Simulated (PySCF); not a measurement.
# Electric field gradients and quadrupole coupling constants

C5H6NPS.
SMILES with atom numbers: `[CH3:1][S:2][c:3]1[cH:4][cH:5][p:6][cH:7][n:8]1` (hydrogens: H9, H10, H11 on C1; H12 on C4; H13 on C5; H14 on C7)

Cartesian coordinates in Å at the GFN2-xTB level; atoms count from 1:
```
atom  x, y, z in Å
C1    -2.651   -0.003    0.115
S2    -1.453   -1.361    0.157
C3     0.050   -0.464    0.027
C4     1.247   -1.190    0.028
C5     2.466   -0.571   -0.069
P6     2.691    1.157   -0.200
C7     1.010    1.617   -0.162
N8    -0.047    0.849   -0.064
H9    -2.541    0.534   -0.822
H10   -3.634   -0.454    0.191
H11   -2.461    0.659    0.953
H12    1.182   -2.266    0.109
H13    3.360   -1.184   -0.066
H14    0.780    2.676   -0.229
```

Field gradients from the PBE0/pcSseg-1 density (PySCF, non-relativistic), principal values in atomic units, ordered |Vxx| ≤ |Vyy| ≤ |Vzz|:

```tsv
atom	Vxx	Vyy	Vzz
S2	0.1555	2.2873	-2.4428
N8	0.4160	0.6738	-1.0898
```

**Question.** Find the asymmetry η = (Vxx − Vyy)/Vzz and the couplings χ = eQV/h (234.96 MHz × Q in barn × V in au), with Q(33S) = −0.0678 b, Q(14N) = 0.02044 b.

**Answer.** 
```json
{"atom": "S2", "environment": "sulfide sulfur", "nucleus": "33S", "η": "0.87", "χzz (MHz)": "38.91", "χxx (MHz)": "-2.48", "χyy (MHz)": "-36.44"}
{"atom": "N8", "environment": "pyridine-type nitrogen", "nucleus": "14N", "η": "0.24", "χzz (MHz)": "-5.23", "χxx (MHz)": "2.00", "χyy (MHz)": "3.24"}
```

**Question.** What is Vzz at S2 in SI units (1 au = 9.71736 × 10²¹ V/m²)?

**Answer.** -2.4428 au = -23.737 × 10²¹ V/m².

**Question.** What couplings would deuterons (Q(2H) = 0.00286 b) have in place of the hydrogens, at this geometry?

**Answer.** 
```tsv
atom	bonded to	bond length (Å)	Vzz (au)	η	χzz (kHz)
H9	C1	1.085	0.3149	0.06	212
H10	C1	1.085	0.3172	0.05	213
H11	C1	1.085	0.3149	0.06	212
H12	C4	1.081	0.3203	0.08	215
H13	C5	1.084	0.3207	0.05	216
H14	C7	1.086	0.3122	0.06	210
```

Geometry: GFN2-xTB, one conformer, isolated molecule. GFN2-xTB bond lengths can be off by several hundredths of an ångström, more for odd bonds, and the gradients follow them. With so small a basis the couplings can be 20 % off.

The PBE0/pcSseg-1 NMR shielding run behind this (14 atoms in its input) took 28 s on one thread (processor not recorded).
